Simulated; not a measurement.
```xyz
12

C     0.829    1.128    0.786
C     0.499    0.122   -0.296
Si   -0.103   -1.619    0.118
Ge   -1.384   -0.058   -0.980
H     0.851    2.149    0.395
H     1.805    0.922    1.238
H     0.092    1.108    1.594
H     1.203    0.134   -1.129
H    -0.370   -1.885    1.553
H     0.538   -2.768   -0.567
H    -2.414    0.775   -0.213
H    -1.548   -0.007   -2.500
```

Total charge 0; spin multiplicity 1.

List the PBE/def2-TZVPP orbital energies in eV. (Estimate.)

The program gave: Occupied: -10804.19, -1779.55, -1337.57, -1190.98, -1190.98, -1190.97, -269.03, -268.86, -162.14, -137.32, -113.59, -113.57, -113.56, -94.07, -94.03, -94.03, -29.43, -29.41, -29.38, -29.36, -29.32, -18.73, -15.75, -12.90, -12.24, -10.62, -9.94, -9.51, -8.72, -8.36, -8.25, -6.17, -5.49. Lowest empty: -1.07, -0.48, -0.30, 0.07, 0.85, 1.13, 1.33, 1.71.
